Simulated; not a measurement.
Ideal-gas functions of C₂HFTe, SMILES `FC#C[TeH]` at 800 K and 1 bar, from a frequency run at PBE0-D4/def2-TZVP.

Molar mass 171.63 g/mol, point group Cs (symmetry number 1), electronic degeneracy 1, moments of inertia 2.796, 428.013, 430.809 u Å². Harmonic wavenumbers (cm⁻¹, unscaled): 141, 173, 366, 382, 440, 716, 1194, 2141, 2382.

Use S(trans) = R[1.5 ln M + 2.5 ln T − 1.1517]; rotational temperatures θ = 24.2544 K / I; S(rot) = R[ln(√π/σ · √(T³/θAθBθC)) + 1.5]; for each mode x = 1.438777 ν̃/T, S = R[x/(eˣ − 1) − ln(1 − e⁻ˣ)] and H = RT x/(eˣ − 1); 1 cm⁻¹ = 0.0119627 kJ/mol; R = 8.31446 J/(mol·K).

Q: By hand: the entropy, in J/(mol·K).

A: Translation 193.5. Rotation: θ = 8.6747, 0.0567, 0.0563 K, giving 115.5. Vibration, mode by mode: 19.74, 18.06, 11.94, 11.60, 10.47, 6.76, 3.39, 0.87, 0.61, in all 83.5. Electronic 0.0. Sum 392.5 J/(mol·K).

Q: By hand: H − E and G − E in kJ/mol, counted from the electronic energy.

A: Zero-point energy ½ × 7935 × 0.0119627 = 47.5; thermal vibration 31.3; translation, rotation and pV give 4 RT = 26.6. H − E = 105.4 kJ/mol, and G − E = 105.4 − 800 × 392.5/1000 = -208.6 kJ/mol.

Vibration gives 21 % of the entropy, 19.7 J/(mol·K) of it from the mode under 150 cm⁻¹: soft modes count most, and the harmonic formula is weakest for them.

Wall times of runs on this molecule (5 atoms): PBE0-D4/def2-TZVP relaxation, 23 s; PBE0-D4/def2-TZVP vibrational analysis, 65 s. They ran on 2 threads of Arm Neoverse V1. The hosts were shared with other jobs. The program was a development build.
